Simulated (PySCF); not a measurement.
Two species compared at the same levels of theory.

First species: FH5SSi2.
InChI=1S/FH5SSi2/c1-4-2-3/h4H2,3H3

Second species: C4H6F2O2.
SMILES: `C[C@@]1(OC(F)F)CO1`

Levels: CAM-B3LYP/def2-SVPD for dipole moment, HOMO energy, LUMO energy, HOMO–LUMO gap, static isotropic polarisability and electronic spatial extent ⟨r²⟩ about the centre of nuclear charge; TDDFT CAM-B3LYP/def2-SVPD for lowest singlet excitation; PBE0-D3(BJ)/def2-SVP for rotational constant A and rotational constant C. Geometries: PBE0-D3(BJ)/def2-SVP. All species are isolated and taken at one optimised geometry, non-relativistic unless stated. Electronic properties by PySCF.

The conformers computed, where there is a choice (atom-mapped SMILES and torsion angles):
- `[F:1][SiH2:2][S:3][SiH3:4]`: F1–Si2–S3–Si4 62°
- `[CH3:1][C@@:2]1([O:3][CH:4]([F:5])[F:6])[CH2:7][O:8]1`: C1–C2–O3–C4 -82°, C2–O3–C4–F5 -161°

```json
{"property": "dipole moment", "column X": "1.25 D", "column Y": "2.83 D"}
{"property": "HOMO energy", "column X": "-9.16 eV", "column Y": "-10.27 eV"}
{"property": "LUMO energy", "column X": "0.54 eV", "column Y": "1.22 eV"}
{"property": "HOMO–LUMO gap", "column X": "9.70 eV", "column Y": "11.49 eV"}
{"property": "lowest singlet excitation", "column X": "6.35 eV", "column Y": "8.34 eV"}
{"property": "static isotropic polarisability", "column X": "74.6 au", "column Y": "56.5 au"}
{"property": "electronic spatial extent ⟨r²⟩ about the centre of nuclear charge", "column X": "738 bohr²", "column Y": "948 bohr²"}
{"property": "rotational constant A", "column X": "5.396 GHz", "column Y": "3.791 GHz"}
{"property": "rotational constant C", "column X": "1.656 GHz", "column Y": "1.227 GHz"}
```

Q: Which column belongs to which species?

A: Column X is the first species and column Y the second. The first has 9 atoms and 58 electrons, the second 14 and 64.

Q: How does each property change from the first species to the second?

A: dipole moment +1.58 D; HOMO energy -1.11 eV; LUMO energy +0.68 eV; HOMO–LUMO gap +1.79 eV; lowest singlet excitation +1.99 eV; static isotropic polarisability -18.1 au; electronic spatial extent ⟨r²⟩ about the centre of nuclear charge +210 bohr²; rotational constant A -1.605 GHz; rotational constant C -0.429 GHz.

On the first: In wavenumbers S1 is 51200 cm⁻¹ (1 eV = 8065.54 cm⁻¹). The polarisability is 11.06 Å³ as a volume (1 au = 0.148185 Å³), or 1.29 au for each of the 58 electrons.

On the second: In wavenumbers S1 is 67300 cm⁻¹ (1 eV = 8065.54 cm⁻¹). S1 lies 3.15 eV below the HOMO–LUMO gap; its leading configuration is HOMO→LUMO+1, weight 0.38, beside HOMO→LUMO, weight 0.20.

Wall-clock times with 9 to 14 atoms in the input: TDDFT CAM-B3LYP/def2-SVPD (2 runs), 22 to 49 s each; PBE0-D3(BJ)/def2-SVP geometry optimisation (2 runs), 22 to 77 s each. They ran on one thread (processor not recorded). Each time covers all that its run computed.
